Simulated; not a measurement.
Reactions of C5HAlClF7O2, SMILES `FC(F)(F)C1=CC(C(F)(F)F)=[O+][Al-]([F])([Cl])[O]1`.

Computed with an electronic-structure code on PBE0-D4/def2-TZVP structures; ΔE is electronic, products minus reactants. CBS: MP2 limit from def2 TZ/QZ plus the TZ coupled-cluster correction, frozen cores. This one scheme is used for every species, atoms too. Functionals use def2-TZVPP. No spin–orbit coupling; open shells (•) take unrestricted orbitals. Spin–orbit coupling would lower the free atoms: a little for Al, C, Cl, F, O. Each species was taken in one conformer, which may not be the lowest.

```tsv
reaction	CCSD(T)/CBS(def2) (kJ/mol)
`FC(F)(F)C1=CC(C(F)(F)F)=[O+][Al-]([F])([Cl])[O]1` + H–F → `FC(F)(F)C1=CC(C(F)(F)F)=[O+][Al-]([F])([F])[O]1` + HCl	?
`FC(F)(F)C1=CC(C(F)(F)F)=[O+][Al-]([F])([Cl])[O]1` + HCl → `FC(F)(F)C1=CC(C(F)(F)F)=[O+][Al-]([Cl])([Cl])[O]1` + H–F	16
`FC(F)(F)C1=CC(C(F)(F)F)=[O+][Al-]([F])([Cl])[O]1` + `[OH][Al]([Cl])[Cl]` → `FC(F)(F)C1=CC(C(F)(F)F)=[O+][Al-]([Cl])([Cl])[O]1` + `[OH][Al]([F])[Cl]`	-3
`FC(F)(F)C1=CC(C(F)(F)F)=[O+][Al-]([F])([Cl])[O]1` → Al• + 5 C• + Cl• + 7 F• + H• + 2 O•	7838
`FC(F)(F)C1=CC(C(F)(F)F)=[O+][Al-]([F])([Cl])[O]1` + H₂O → `[OH][Al-]1([Cl])[O]C(C(F)(F)F)=CC(C(F)(F)F)=[O+]1` + H–F	?
`FC(F)(F)C1=CC(C(F)(F)F)=[O+][Al-]([F])([Cl])[O]1` + `[OH][Al]([OH])[F]` → `[OH][Al-]1([F])[O]C(C(F)(F)F)=CC(C(F)(F)F)=[O+]1` + `[OH][Al]([F])[Cl]`	-4
`FC(F)(F)C1=CC(C(F)(F)F)=[O+][Al-]([F])([Cl])[O]1` + H₂O → `[OH][Al-]1([F])[O]C(C(F)(F)F)=CC(C(F)(F)F)=[O+]1` + HCl	23
```

**Question.** Fill in the missing values. (An estimate is asked.)

**Answer.** The program gave: `FC(F)(F)C1=CC(C(F)(F)F)=[O+][Al-]([F])([Cl])[O]1` + H–F → `FC(F)(F)C1=CC(C(F)(F)F)=[O+][Al-]([F])([F])[O]1` + HCl: -22.9 kJ/mol; `FC(F)(F)C1=CC(C(F)(F)F)=[O+][Al-]([F])([Cl])[O]1` + H₂O → `[OH][Al-]1([Cl])[O]C(C(F)(F)F)=CC(C(F)(F)F)=[O+]1` + H–F: +50.4 kJ/mol.

Largest T1 diagnostic: 0.018, for Al•.

Wall-clock times of runs on species here (2 to 18 atoms): PBE0-D4/def2-TZVPP single point (11 runs), 0.15 to 6.5 s each on 2 to 11 threads, plus one NVIDIA H100 GPU for 5 of the runs; CCSD(T)/def2-TZVPP single point (11 runs), 0.25 to 97 s each on 2 to 11 threads, plus one NVIDIA H100 GPU for 6 of the runs. They ran on AMD EPYC 7R13 or Arm Neoverse V1 (where recorded). Some hosts and some GPUs were shared, so the times are rough. The program was a development build.
